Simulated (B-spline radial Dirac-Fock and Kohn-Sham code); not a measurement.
## X-ray scattering factor of Fm¹⁵⁺

System: Fm¹⁵⁺, [Xe] 4f14 5d10 5f5 6s2.

Input file task.json (cfg lists n, l and occupation; rrms is the nuclear radius in fm):

```json
{"items": [{
  "Z": 100,
  "q": 15,
  "cfg": [[1, 0, 2], [2, 0, 2], [2, 1, 6], [3, 0, 2], [3, 1, 6], [3, 2, 10], [4, 0, 2], [4, 1, 6], [4, 2, 10], [4, 3, 14], [5, 0, 2], [5, 1, 6], [5, 2, 10], [5, 3, 5], [6, 0, 2]],
  "A": 257,
  "rrms": 5.8852,
  "do": ["scatter"],
  "s": [0.0, 0.08, 0.1, 0.12, 0.15, 0.18, 0.22, 0.27, 0.33, 0.4, 0.49, 0.61, 0.74, 0.91, 1.11, 1.36, 1.67, 2.04, 2.5, 3.06, 3.75, 4.6, 5.63],
  "pz": [0, 0.1, 0.14, 0.19, 0.27, 0.37, 0.52, 0.72, 1.0, 1.4, 1.9, 2.7, 3.7, 5.2, 7.2, 10.0, 14.0, 19.0, 27.0, 37.0, 52.0],
  "hv_scatter": [1000, 2000, 10000, 30000, 50000, 100000, 200000, 500000]
}]}
```

Command: `python xray_run.py task.json out`

These are calculated numbers from a radial finite-basis atomic code; the model is relativistic Hartree-Fock (Dirac-Fock) wave functions, averaged over the configuration. f₀ is the Fourier transform of the spherical electron density, S the Waller-Hartree incoherent function, and s = sin θ/λ. The electron scattering factor follows from the Mott-Bethe formula f_e = 0.023934 Å⁻¹·(Z − f₀)/s².

| s (Å⁻¹) | f₀ | S | f_e (Å) |
| --- | --- | --- | --- |
| 0 | 85.000 | 0.000 | – |
| 0.08 | 84.081 | 0.869 | 59.532 |
| 0.1 | 83.574 | 1.335 | 39.314 |
| 0.12 | 82.964 | 1.882 | 28.316 |
| 0.15 | 81.867 | 2.832 | 19.289 |
| 0.18 | 80.571 | 3.900 | 14.352 |
| 0.22 | 78.576 | 5.442 | 10.594 |
| 0.27 | 75.741 | 7.447 | 7.965 |
| 0.33 | 72.002 | 9.828 | 6.153 |
| 0.4 | 67.435 | 12.480 | 4.871 |
| 0.49 | 61.643 | 15.707 | 3.824 |
| 0.61 | 54.642 | 19.839 | 2.917 |
| 0.74 | 48.335 | 24.108 | 2.258 |
| 0.91 | 41.928 | 29.228 | 1.678 |
| 1.11 | 36.236 | 34.625 | 1.239 |
| 1.36 | 30.650 | 40.330 | 0.897 |
| 1.67 | 25.021 | 45.751 | 0.643 |
| 2.04 | 19.899 | 50.804 | 0.461 |
| 2.5 | 15.881 | 56.098 | 0.322 |
| 3.06 | 13.238 | 61.511 | 0.222 |
| 3.75 | 11.012 | 66.501 | 0.151 |
| 4.6 | 8.547 | 70.599 | 0.103 |
| 5.63 | 6.392 | 73.944 | 0.071 |

f₀ starts at the number of electrons, 85, and has fallen to half at s ≈ 0.89 Å⁻¹. The sum of ⟨r²⟩ over the electrons is 19.73 bohr². For an ion f_e diverges as s goes to zero, because of the net charge.
